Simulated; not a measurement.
Values are calculated unless marked as measured or tabulated.
At IV, 82 electrons, occupied as [Hg] 6p2. Code: a radial shooting solver on a logarithmic mesh with Libxc functionals. Model: Dirac Kohn-Sham, revPBE, spin-unpolarised, spherical densities, finite nucleus; open shells fill j = l - 1/2 first; Fermi nuclear charge, rms radius 5.5391 fm.

Spin-orbit splittings of the eigenvalues, e(l+1/2) - e(l-1/2), with zeta = 2 splitting/(2l+1) and mean radii in bohr:

| shell | occ. | splitting (eV) | zeta (eV) | <r> j=l-1/2 | <r> j=l+1/2 |
|---|---|---|---|---|---|
| 2p | 6 | 2600 | 1733 | 0.05196 | 0.06126 |
| 3p | 6 | 586.0 | 390.7 | 0.1559 | 0.1728 |
| 3d | 10 | 123.2 | 49.30 | 0.1498 | 0.1548 |
| 4p | 6 | 146.3 | 97.55 | 0.3632 | 0.3982 |
| 4d | 10 | 27.30 | 10.92 | 0.4000 | 0.4110 |
| 4f | 14 | 6.495 | 1.856 | 0.4148 | 0.4207 |
| 5p | 6 | 29.80 | 19.86 | 0.8347 | 0.9200 |
| 5d | 10 | 3.948 | 1.579 | 1.096 | 1.131 |
| 5f | 0 | 0.1024 | 0.02927 | 2.909 | 2.952 |
| 6p | 2 | 4.151 | 2.767 | 2.115 | 2.335 |

The run behind this needed 0.2 s on one thread (processor not recorded).
